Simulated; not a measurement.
A geometry optimisation was started from the structure below. H6S2Si2 (intended: SMILES [SiH3][SiH](S)S), torsions set: H5-Si1-Si2-S3 = 180 deg, S4-Si2-S3-H9 = 60 deg, S3-Si2-S4-H10 = -120 deg.

```xyz
10

Si    -1.3121    -0.9799    -0.5794
Si     0.4640     0.2466    -0.0086
S      0.1626     2.2743    -0.6443
S      0.7110     0.1924     2.1227
H     -1.1061    -2.3690    -0.1441
H     -1.4772    -0.9402    -2.0399
H     -2.5127    -0.4306     0.0675
H      1.6658    -0.2985    -0.6569
H      1.4088     2.6761    -0.1286
H      1.9957    -0.3713     2.0117
```
Charge 0, spin multiplicity 1.

Calculation: B3LYP (VWN5)-D3(BJ)/def2-TZVP, restricted.

After 22 energy evaluations the energy has fallen by 4.92 kcal/mol and the intended bonds are there. The end point (C1): minimum. The set torsions now read -173, 64, -166°.

Final geometry:
Distances (Å): Si1–Si2 2.343, Si1–H5 1.484, Si1–H6 1.484, Si1–H7 1.482, Si2–S3 2.145, Si2–S4 2.160, Si2–H8 1.483, S3–H9 1.346, S4–H10 1.347; angles (°): Si2–Si1–H5 108.4, Si2–Si1–H6 111.3, Si2–Si1–H7 109.3, H5–Si1–H6 109.1, H5–Si1–H7 109.3, H6–Si1–H7 109.6, Si1–Si2–S3 106.7, Si1–Si2–S4 111.4, Si1–Si2–H8 111.7, S3–Si2–S4 107.5, S3–Si2–H8 111.0, S4–Si2–H8 108.4, Si2–S3–H9 95.3, Si2–S4–H10 94.5.

Another start of this set ends 1.20 kcal/mol lower at this level (same bonds; that end against this one: another conformation, H–S–Si–S torsions 55/61° against 64/166°; C1). Bonds are judged by distance (1.2 times the sum of covalent radii, 1.32 for bridging hydrogen, 1.5 where pieces are held stiffly; atoms across a flat four-ring of two O, N, S or halogen bridges, and doubly bridged s-block atoms, are not joined).
